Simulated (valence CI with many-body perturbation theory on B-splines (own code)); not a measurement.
The numbers below are computed, except where a source is named.
**Cm45+: magnetic and hyperfine properties of the levels**

Method: relativistic CI+MBPT: five valence electrons over a frozen Dirac-Fock core [Kr] 4d10, a basis of 7 s, 7 p, 7 d, 7 f, 4 g, 2 h functions for each j, with the one-electron correlation potential Σ1 (screened to all orders), the two-electron term Σ2, the three-electron term Σ3, Breit, model QED; selected single and double excitations, second order for the rest, scaled by the run's own slope (own B-spline code, finite nucleus).

The last digits are not significant, and no measured levels were compared; by estimate large intervals hold to a few tenths of a per cent, small ones and those within an open d or f shell to about a per cent. Among the levels kept, up to 930 cm⁻¹ of a level comes from second order outside the variational space, and about a tenth of that is noise between levels of different J, which matters for small intervals. Only levels of the ground parity were solved; by the run's estimate the other parity begins above the list, which can be wrong where configurations are misplaced.

A/g_I is the dipole constant over the nuclear g factor μ/I (μ in nuclear magnetons, uniformly magnetised nucleus), B/Q the quadrupole constant per barn. Both hold the static response of the core; the bare values leave it out. Large factors of s and p1/2 electrons are usually good to 5 to 10 %; those of open d and f shells near neutrality can be off by tens of per cent, and small factors of p3/2, d and f electrons come from cancelling terms and can be off by a factor of two or in sign, in half-filled shells by more. B is blank for J = 1/2, where it vanishes, and for nearly pure S terms. Energies count from the lowest level.

Levels are named by their leading jj configuration (3d3/2^4 stands for four electrons in 3d with j = 3/2), which in mixed levels can hold well under half, so a name can repeat and another be missing. Letters in brackets count levels of one name in rising energy.

| Level | E (cm⁻¹) | g | A/g_I (MHz) | A/g_I bare | B/Q (MHz/b) | B/Q bare |
| --- | --- | --- | --- | --- | --- | --- |
| (4f5/2^5) J=5/2 | 0 | 0.723 | 15600 | 14900 | -14900 | -13700 |
| (4f5/2^4 4f7/2) J=7/2 [a] | 109820 | 0.959 | 10600 | 10600 | -12400 | -11400 |
| (4f5/2^4 4f7/2) J=5/2 [a] | 121770 | 0.912 | 12400 | 12300 | -8750 | -7890 |
| (4f5/2^4 4f7/2) J=3/2 [a] | 128670 | 0.845 | 14600 | 14500 | -4260 | -3780 |
| (4f5/2^4 4f7/2) J=1/2 | 142320 | -0.133 | 34900 | 31600 |  |  |
| (4f5/2^4 4f7/2) J=15/2 | 152890 | 0.994 | 10800 | 11100 | 3360 | 2730 |
| (4f5/2^4 4f7/2) J=9/2 [a] | 153720 | 1.009 | 10200 | 10500 | -7080 | -6550 |
| (4f5/2^4 4f7/2) J=11/2 [a] | 167130 | 1.010 | 10500 | 10800 | -2220 | -2150 |
| (4f5/2^4 4f7/2) J=13/2 | 172610 | 1.001 | 10700 | 11000 | -1750 | -1800 |
| (4f5/2^4 4f7/2) J=7/2 [b] | 179150 | 1.105 | 8520 | 9160 | 436 | 346 |
| (4f5/2^4 4f7/2) J=9/2 [b] | 200960 | 1.112 | 8660 | 9360 | 9840 | 8860 |
| (4f5/2^4 4f7/2) J=5/2 [b] | 218570 | 1.300 | 4910 | 6240 | 1110 | 913 |
| (4f5/2^4 4f7/2) J=11/2 [b] | 226270 | 1.143 | 8410 | 9260 | 17900 | 16100 |
| (4f5/2^4 4f7/2) J=3/2 [b] | 240260 | 1.566 | -1410 | 711 | 7680 | 6890 |
| (4f5/2^3 4f7/2^2) J=9/2 [a] | 254060 | 1.007 | 9290 | 9440 | -9070 | -8310 |
| (4f5/2^3 4f7/2^2) J=5/2 [a] | 258380 | 0.904 | 12700 | 12700 | -10600 | -9610 |
| (4f5/2^3 4f7/2^2) J=15/2 [a] | 266310 | 1.065 | 9340 | 9850 | -2930 | -2910 |
| (4f5/2^3 4f7/2^2) J=3/2 [a] | 268540 | 0.740 | 15500 | 14900 | 98.2 | 32.0 |
| (4f5/2^3 4f7/2^2) J=11/2 [a] | 269010 | 1.032 | 9320 | 9630 | -6730 | -6180 |
| (4f5/2^3 4f7/2^2) J=13/2 [a] | 274580 | 1.049 | 9390 | 9800 | -5540 | -5160 |
| (4f5/2^3 4f7/2^2) J=1/2 [a] | 275490 | 0.238 | 31400 | 29900 |  |  |
| (4f5/2^3 4f7/2^2) J=7/2 [a] | 276900 | 1.009 | 8950 | 9070 | 649 | 589 |
| (4f5/2^3 4f7/2^2) J=17/2 [a] | 282980 | 1.016 | 10000 | 10300 | 9730 | 8670 |
| (4f5/2^3 4f7/2^2) J=7/2 [b] | 294010 | 1.004 | 11000 | 11300 | -1570 | -1430 |
| (4f5/2^3 4f7/2^2) J=5/2 [b] | 299730 | 1.113 | 6860 | 7330 | 2220 | 2060 |
| (4f5/2^3 4f7/2^2) J=9/2 [b] | 301450 | 1.071 | 8530 | 8970 | 8590 | 7710 |
| (4f5/2^3 4f7/2^2) J=15/2 [b] | 306390 | 1.001 | 10300 | 10600 | 1560 | 1400 |
| (4f5/2^3 4f7/2^2) J=9/2 [c] | 308180 | 1.032 | 9790 | 10200 | -1100 | -1040 |
| (4f5/2^3 4f7/2^2) J=19/2 | 309260 | 1.031 | 9910 | 10300 | 14400 | 12900 |
| (4f5/2^4 4f7/2) J=7/2 [c] | 312030 | 1.331 | 4580 | 6060 | 14600 | 13100 |
| (4f5/2^3 4f7/2^2) J=21/2 | 312090 | 1.035 | 9960 | 10400 | 19200 | 17200 |
| (4f5/2^3 4f7/2^2) J=3/2 [b] | 312760 | 1.508 | -3820 | -2370 | 6930 | 6250 |
| (4f5/2^3 4f7/2^2) J=11/2 [b] | 315250 | 1.044 | 9800 | 10200 | -794 | -781 |
| (4f5/2^3 4f7/2^2) J=17/2 [b] | 316550 | 1.000 | 10600 | 10900 | -297 | -264 |
| (4f5/2^3 4f7/2^2) J=13/2 [b] | 317820 | 0.991 | 10900 | 11200 | -2770 | -2480 |
| (4f5/2^3 4f7/2^2) J=13/2 [c] | 321300 | 1.030 | 9890 | 10300 | 2260 | 1990 |
| (4f5/2^3 4f7/2^2) J=5/2 [c] | 329280 | 0.846 | 14200 | 14000 | 6730 | 6040 |
| (4f5/2^3 4f7/2^2) J=9/2 [d] | 330250 | 1.064 | 9470 | 9990 | 1540 | 1370 |
| (4f5/2^3 4f7/2^2) J=11/2 [c] | 330310 | 1.086 | 8390 | 8900 | 16800 | 15200 |
| (4f5/2^3 4f7/2^2) J=15/2 [c] | 343630 | 1.074 | 9000 | 9510 | 6240 | 5450 |

Run time: the calculation behind this took 4.5 min of wall time on one thread of Intel Xeon at 2.3 GHz. The host was shared with other jobs, which can slow a run.
